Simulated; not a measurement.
The numbers below are computed, except where a source is named.
Task: The mean radii <r> (bohr) of the occupied orbitals of an atom or ion are listed with their occupations. Level of theory: Dirac Kohn-Sham, LB94 model potential, spin-unpolarised, spherical densities, finite nucleus; Fermi nuclear charge, rms radius of each element as measured or else 0.836 A^(1/3) + 0.57 fm (a radial shooting solver on a logarithmic mesh with Libxc functionals).

orbital  occ.      <r>
1s1/2       2  0.01300
2s1/2       2  0.05369
2p1/2       2  0.04321
2p3/2       4  0.05386
3s1/2       2   0.1398
3p1/2       2   0.1309
3p3/2       4   0.1499
3d3/2       4   0.1289
3d5/2       6   0.1345
4s1/2       2   0.3016
4p1/2       2   0.2987
4p3/2       4   0.3347
4d3/2       4   0.3283
4d5/2       6   0.3387
4f5/2       6   0.3198
4f7/2       8   0.3246
5s1/2       2   0.5771
5p1/2       1   0.5870

Name the element and its charge. Open shells, if any, fill j = l - 1/2 first.

Result: Z = 95, americium, charge +32: Am32+ in [Kr] 4d10 4f14 5s2 5p1. The 1s radius gives Z: for a bare nucleus <r> = (2 gamma + 1)/(2Z) with gamma = sqrt(1 - (Z/c)^2), 0.01285 bohr for Z = 95, and screening makes it slightly larger (0.01300 here). The occupations add up to 63, and the charge is Z minus that.

The run behind this needed 0.1 s of wall time on one thread (processor not recorded).
